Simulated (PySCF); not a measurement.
Family: inverted singlet-triplet and singlet-fission chromophores. Isolated molecules, 0 K electronic values unless said otherwise. Each species was relaxed from one start; no search for lower structures was made at this level. Strings in code marks are SMILES.

The four lowest singlet excitations (Tamm–Dancoff). All values below come from ωB97X-D3(BJ)/def2-SVP // PBE-D3(BJ)/def2-SVP run with PySCF 2.14.0. Excitations are Tamm–Dancoff values on a coarser integration grid. The basis has no diffuse functions, so Rydberg states are missing or too high.

```csv
state,energy (eV),wavelength (nm),oscillator strength
S1,2.90,427,0.015
S2,3.28,378,0.010
S3,3.71,334,0.986
S4,4.57,271,0.173
```

Problem. Identify which member gives these states.
(A) calicene `C1=CC(=C2C=C2)C=C1`
(B) pentalene `C1=CC2=CC=CC2=C1`
(C) azulene `c1ccc2cccc-2cc1`
(D) sesquifulvalene `C1=CC=CC(=C2C=CC=C2)C=C1`

Solution. D, sesquifulvalene `C1=CC=CC(=C2C=CC=C2)C=C1`
